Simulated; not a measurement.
Values are calculated unless marked as measured or tabulated.
The radium ion Ra51+, 37 electrons, occupied as [Kr] 5s1 (not the ground configuration).

Level of theory: Dirac Kohn-Sham, PBE, spin-unpolarised, spherical densities, point nucleus (a radial shooting solver on a logarithmic mesh with Libxc functionals).

Energy parts (eV):
| part | energy |
|---|---|
| total | -628833.30 |
| kinetic | 765013.98 |
| electron-nucleus | -1505648.92 |
| Hartree | 120819.20 |
| exchange-correlation | -9017.55 |

Orbitals (lengths in bohr, moments of r in powers of bohr; <r^-3> diverges for s and p1/2):
orbital,occ.,eigenvalue (eV),<r^-3>,<1/r>,small-component weight
1s1/2,2,-106750.0,-,113.8,1.15e-01
2s1/2,2,-21820.03,-,28.52,2.69e-02
2p1/2,2,-21111.32,-,28.41,2.70e-02
2p3/2,4,-18030.50,30140,21.67,2.32e-02
3s1/2,2,-7351.748,-,10.57,9.43e-03
3p1/2,2,-7040.312,-,10.46,9.36e-03
3p3/2,4,-6315.538,7617,8.691,8.30e-03
3d3/2,4,-5831.181,1350,8.572,8.14e-03
3d5/2,6,-5679.214,1067,8.200,7.87e-03
4s1/2,2,-3451.865,-,5.040,4.15e-03
4p1/2,2,-3314.465,-,4.959,4.08e-03
4p3/2,4,-3074.249,2613,4.349,3.74e-03
4d3/2,0,-2864.698,460.5,4.232,3.58e-03
4d5/2,0,-2814.256,359.5,4.103,3.50e-03
5s1/2,1,-1992.391,-,2.901,2.27e-03
5p1/2,0,-1925.779,-,2.856,2.23e-03
5p3/2,0,-1819.707,1174,2.582,2.08e-03

The highest occupied level is 5s1/2 at -1992.4 eV. The configuration is held as typed, so some empty levels lie below it. Summed over all electrons, <r^2> = 1.742 bohr^2, which gives a Langevin (diamagnetic) susceptibility term of -1.38 x 10^-6 cm^3/mol. The density falls to 0.001 e/bohr^3 at r = 1.08 bohr.

Time and hardware: the run behind this needed 0.15 s of wall time on one thread (processor not recorded).
